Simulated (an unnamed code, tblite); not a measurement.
Forces on Os(C5H4Me)(CO)2Ph (C14H12O2Os) at its PBE-D4/def2-SVP geometry. Charge 0, multiplicity 1.

In the def2 sets Os takes a core potential; there is no spin–orbit coupling. The xTB rows come from tblite. Single mean-field runs in def2-TZVP are fitted with def2-universal-jkfit. The restricted singlet is unstable towards broken spin symmetry in Hartree–Fock (as tested in another run); at PBE-D4/def2-TZVP this wasn't settled.

GFN1-xTB (tblite), largest force 3.68 eV/Å:

```xyz
29
positions Å, forces eV/Å
C     1.542   -2.011    0.979   -0.876    0.469    0.051
C     2.921   -2.530    0.697    0.491   -0.350   -0.072
C     1.076   -1.438    2.208   -0.096    0.182   -0.389
C    -0.342   -1.170    2.086    0.504    0.373   -0.630
C    -0.748   -1.585    0.779    0.420    0.272    0.046
C     0.400   -2.088    0.084    0.223    0.722    0.226
C     2.073    0.642   -0.727    2.521    0.566   -2.615
C     1.079    1.743    1.488    0.348    2.868    2.104
C    -0.720    1.102   -0.591   -0.906    0.306   -0.555
C    -0.826    0.907   -1.987   -0.213    0.151    0.108
C    -1.918    1.408   -2.716    0.016    0.064    0.271
C    -2.936    2.123   -2.068    0.291   -0.124    0.195
C    -2.847    2.332   -0.683    0.210   -0.126   -0.150
C    -1.752    1.832    0.042   -0.044   -0.027   -0.273
O     2.896    0.872   -1.524   -1.656   -0.411    1.682
O     1.254    2.703    2.129   -0.285   -1.960   -1.371
Os    0.786    0.151    0.540   -0.949   -1.839    0.618
H     3.203   -2.380   -0.363   -0.197   -0.087    0.525
H     2.974   -3.620    0.906   -0.097    0.548   -0.078
H     3.678   -2.028    1.329   -0.400   -0.234   -0.264
H     1.691   -1.258    3.099   -0.382   -0.325   -0.331
H    -0.994   -0.751    2.861    0.297   -0.450   -0.281
H    -1.757   -1.483    0.360    0.425   -0.342    0.305
H     0.408   -2.502   -0.931   -0.055   -0.041    0.600
H    -0.041    0.354   -2.527   -0.405    0.277    0.198
H    -1.967    1.239   -3.804    0.034    0.077    0.573
H    -3.790    2.519   -2.638    0.442   -0.210    0.299
H    -3.633    2.897   -0.158    0.413   -0.299   -0.262
H    -1.709    2.018    1.127   -0.076   -0.052   -0.529
```

GFN2-xTB (tblite), largest force 1.59 eV/Å:

```
C -0.889 0.243 0.083
C 0.388 -0.292 -0.045
C -0.266 -0.026 -0.393
C 0.581 0.223 -0.539
C 0.374 0.185 0.068
C 0.286 0.608 0.410
C 1.001 0.339 -1.036
C 0.175 1.195 0.728
C -0.699 0.469 -0.543
C -0.309 0.193 0.229
C -0.016 0.060 0.317
C 0.355 -0.155 0.237
C 0.216 -0.168 -0.186
C -0.019 -0.103 -0.418
O -1.098 -0.302 1.103
O -0.208 -1.310 -0.875
Os -0.080 0.102 0.020
H -0.179 -0.083 0.542
H -0.042 0.532 -0.088
H -0.411 -0.246 -0.294
H -0.375 -0.305 -0.361
H 0.281 -0.458 -0.255
H 0.389 -0.350 0.295
H -0.047 -0.071 0.590
H -0.425 0.306 0.276
H 0.022 0.105 0.685
H 0.541 -0.250 0.363
H 0.484 -0.355 -0.333
H -0.031 -0.085 -0.581
```

PBE-D4/def2-TZVP (unnamed code), largest force 0.42 eV/Å:

```
C -0.123 0.093 0.021
C 0.177 -0.064 -0.051
C 0.068 0.029 -0.005
C -0.039 0.052 -0.007
C -0.054 0.067 -0.025
C 0.014 0.025 -0.033
C 0.156 0.029 -0.151
C 0.033 0.218 0.158
C -0.225 0.088 -0.150
C -0.051 0.040 0.013
C -0.001 0.008 0.035
C 0.034 -0.014 0.027
C 0.027 -0.020 -0.027
C -0.023 0.011 -0.061
O -0.259 -0.051 0.262
O -0.051 -0.340 -0.248
Os 0.035 -0.134 0.090
H -0.081 -0.040 0.292
H -0.030 0.275 -0.049
H -0.200 -0.121 -0.163
H -0.192 -0.041 -0.282
H 0.209 -0.120 -0.244
H 0.331 -0.018 0.127
H 0.001 0.137 0.307
H -0.214 0.155 0.150
H 0.012 0.049 0.304
H 0.242 -0.112 0.163
H 0.215 -0.153 -0.146
H -0.009 -0.048 -0.307
```

Wall times with 29 atoms in the input: PBE-D4/def2-TZVP single point in the unnamed code, 14 s on one NVIDIA H100 GPU, with 2 threads of AMD EPYC 7R13. The times give a sense of scale. The hosts and some GPUs were shared, so the times are rough. The unnamed code was a development build.
